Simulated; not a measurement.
A set of 12 reactions (substitution), with CCSD(T)/CBS values in kJ/mol:

| reaction | ΔE |
| --- | --- |
| `[SiH3][CH2][GaH2]` + `C=N` → `C=NC[SiH3]` + `[GaH3]` | 73.6 |
| `C[SiH2]O` + `N[SiH](O)S` → `CS[SiH](N)O` + `O[SiH3]` | 61.6 |
| `CCC(=N)[SiH3]` + `[NH2][Zn][SH]` → `C[S][Zn][NH2]` + `CC(=N)[SiH3]` | 23.4 |
| `FC([SiH3])(Cl)Br` + H–F → `FC(F)(Cl)Br` + SiH₄ | 55.0 |
| `CC(F)C=N` + CH₃SH → `CSC=N` + `CCF` | -10.3 |
| `SC[NH][GeH3]` + `[OH][AlH2]` → `[AlH2][O]CS` + `[NH2][GeH3]` | 5.6 |
| `[CH3][Ga]([NH2])[CH2]F` + `CCBS` → `CCBSC` + `[NH2][GaH][CH2]F` | 46.8 |
| `[CH3][AlH][NH][SiH2]C` + `COB(O)F` → `COB(F)OC` + `C[SiH2][NH][AlH2]` | 99.6 |
| `Cc1cc(C)on1` + `CB(N)[SiH3]` → `CNB(C)[SiH3]` + `Cc1ccon1` | 57.3 |
| `C=C[SiH](N)CC` + `O=CO` → `CCOC=O` + `C=C[SiH2]N` | 65.3 |
| `C=C(C)C(=O)OC` + CH₃OH → `COC(=O)OC` + `C=CC` | -11.8 |
| `B[C@@H](F)[C@H](O)F` + HCl → `BC(F)Cl` + `OCF` | 26.6 |

Computed with an electronic-structure code on PBE0-D4/def2-TZVP structures; ΔE is electronic, products minus reactants. CCSD(T)/CBS is the MP2 limit (def2-TZVPP, def2-QZVPP) plus CCSD(T) − MP2 in def2-TZVPP, frozen cores. This one scheme is used for every species. Functionals use def2-TZVPP. B3LYP here is the variant with VWN-RPA as its local correlation; programs differ in this. For Br, Ga, Ge outer-core shells are correlated without core-valence functions, which leaves a few kJ/mol of doubt a bond. Scalar relativity is left out up to krypton. Each species was taken in one conformer, which may not be the lowest. Close contacts that the SMILES don't draw, and that count in the energies: S···Al 2.54 Å in `[AlH2][O]CS`; Cl···B 2.15 Å in `BC(F)Cl`.

Give the mean, mean absolute and largest difference (level minus CCSD(T)/CBS, kJ/mol) for: r2SCAN-D4, PBE0-D4, ωB97X-V, ωB97M-V, B2PLYP, r2SCAN, PBE0, B3LYP, HF/def2-TZVPP, MP2/def2-TZVPP, CCSD/def2-TZVPP, HF/def2-QZVPP, SCS-MP2/def2-QZVPP, MP2/CBS(def2). (Best estimate.)

The calculation gave: 
| level | mean | mean absolute | largest |
| --- | --- | --- | --- |
| r2SCAN-D4 | -6.9 | 8.0 | -23.6 |
| PBE0-D4 | -5.5 | 6.2 | -15.9 |
| ωB97X-V | -5.8 | 6.5 | -23.8 |
| ωB97M-V | -3.7 | 4.5 | -19.4 |
| B2PLYP | -5.1 | 5.2 | -17.5 |
| r2SCAN | -7.3 | 8.5 | -25.2 |
| PBE0 | -6.7 | 7.3 | -21.8 |
| B3LYP | -8.0 | 8.1 | -26.7 |
| HF/def2-TZVPP | -6.3 | 12.7 | -36.0 |
| MP2/def2-TZVPP | 0.7 | 2.3 | 4.7 |
| CCSD/def2-TZVPP | -0.7 | 4.4 | -13.0 |
| HF/def2-QZVPP | -6.6 | 12.7 | -35.5 |
| SCS-MP2/def2-QZVPP | -1.2 | 1.6 | -3.4 |
| MP2/CBS(def2) | 2.1 | 4.4 | 10.8 |

The largest T1 diagnostic in the set is 0.016, for `O=CO` (customary mark 0.02).

CCSD(T)/CBS is a level of theory with its own doubt, and the functionals carry their triple-zeta basis error, so these figures describe this set and don't rank the functionals.

Wall-clock times of runs on species here (2 to 17 atoms): PBE0-D4/def2-TZVPP single point (48 runs), 0.15 to 6.5 s each on 2 to 4 threads, plus one NVIDIA H100 GPU for 3 of the runs; wB97X-V/def2-TZVPP single point (48 runs), 0.4 to 18 s each on 2 to 4 threads, plus one NVIDIA H100 GPU for 3 of the runs; MP2/def2-QZVPP single point (35 runs), 4.3 to 56 s each on 2 to 4 threads, plus one NVIDIA H100 GPU for 3 of the runs; PBE0-D4/def2-TZVP vibrational analysis (36 runs), 1.2 s to 5.3 min each on 2 to 4 threads, plus one NVIDIA H100 GPU for one of the runs. They ran on various AMD EPYC, Arm Neoverse and Intel Xeon processors (where recorded). Some hosts and some GPUs were shared with other jobs. The program was a development build.
